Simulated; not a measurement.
`ClC1(Br)CC1` + H–F → `FC1(Br)CC1` + HCl at 700 K and 1 bar (substitution at a C–Cl bond).

Calculated with an electronic-structure code (gas phase, PBE0-D4/def2-TZVP geometries, no zero-point term in ΔE). CCSD(T)/CBS adds triple-zeta CCSD(T) − MP2 to the extrapolated MP2 energy (def2 sets, frozen cores). This one scheme is used for every species. For Br outer-core shells are correlated without core-valence functions, which leaves a few kJ/mol of doubt a bond. Scalar relativity is left out up to krypton.

```csv
species,CCSD(T)/CBS energy (Eh),H − E (kJ/mol),S (J/(mol·K))
`ClC1(Br)CC1`,-3149.62114,227.9,419.3
H–F,-100.39570,45.2,198.5
`FC1(Br)CC1`,-2789.62818,229.4,406.3
HCl,-460.38127,38.4,211.8
```

H − E and S are ideal-gas, rigid-rotor, harmonic terms from PBE0-D4/def2-TZVP. 1 Eh = 2625.50 kJ/mol, R = 8.31446 J/(mol·K).

**Question.** By hand: ΔE, ΔH, ΔS and ΔG.

**Answer.** ΔE = (-2789.62818) + (-460.38127) − (-3149.62114) − (-100.39570) = 0.00739 Eh = 19.4 kJ/mol. Δ(H − E) = 229.4 + 38.4 − 227.9 − 45.2 = -5.3, so ΔH = 14.1 kJ/mol. ΔS = 406.3 + 211.8 − 419.3 − 198.5 = 0.3 J/(mol·K). ΔG = 14.1 − 700 × (0.3)/1000 = 13.9 kJ/mol.

**Question.** By hand: the equilibrium constant, and the temperature at which ΔG would vanish if ΔH and ΔS stayed fixed.

**Answer.** log₁₀ K = −ΔG/(RT ln 10) = -1.0. ΔG = 0 at ΔH/ΔS = 47000 K, far beyond where these terms or the molecules hold.

The number of gas molecules stays the same, so ΔS is small and ΔH decides. A doubt of 5 kJ/mol in ΔE shifts log₁₀ K by 0.4 here. These are equilibria of isolated gas molecules and say nothing of rates. Largest T1 diagnostic: 0.009 (customary marks: 0.02 for closed shells, 0.045 for open ones).

Wall-clock times of runs on species here (2 to 9 atoms): PBE0-D4/def2-TZVP relaxation (4 runs), 0.65 to 27 s each; PBE0-D4/def2-TZVP vibrational analysis (4 runs), 1.2 s to 2.8 min each. They ran on 2 to 4 threads of AMD EPYC 9R45 or Arm Neoverse V1 (where recorded). Some hosts were shared, and the program was a development build.
